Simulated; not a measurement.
Species: Hs0.5+. Configuration: [Rn] 5f14 6d6 7s1.5 (fractional occupations, a model configuration). Calculated with a radial shooting solver on a logarithmic mesh with Libxc functionals: scalar-relativistic Kohn-Sham, PBEsol, spin-unpolarised, spherical densities, finite nucleus; Fermi nuclear charge, rms radius 5.97 fm (estimated from 0.836 A^(1/3) + 0.57 fm).

Normalised radial functions P(r) = r R(r), r in bohr:

```
   r/bohr * 5p (the largest magnitude, 1.63, reaches the edge; | marks zero)
0.0005464                             *
0.0007464                             *
  0.00102                             *
 0.001393                             *
 0.001903                             |*
   0.0026                             |*
 0.003552                             |*
 0.004853                             | *
  0.00663                             |  *
 0.009057                             |   *
  0.01237                             |     *
   0.0169                             |       *
  0.02309                             |       *
  0.03155                             |      *
   0.0431                             | *
  0.05888                        *    |
  0.08044                  *          |
   0.1099                    *        |
   0.1501                             |    *
   0.2051                             |               *
   0.2802                             |       *
   0.3828               *             |
    0.523  *                          |
   0.7145         *                   |
   0.9761                      *      |
    1.333                            *|
    1.822                             *
    2.489                             *
      3.4                             *
    4.645                             *
    6.346                             *
    8.669                             *
```

5p: eigenvalue -413.25 eV, 3 radial nodes at r = 0.0480, 0.137, 0.317 bohr, <r> = 0.560 bohr, 90 % of the charge inside 0.793 bohr.

Time and hardware: the run behind this took 0.21 s (wall time) on one thread (processor not recorded).
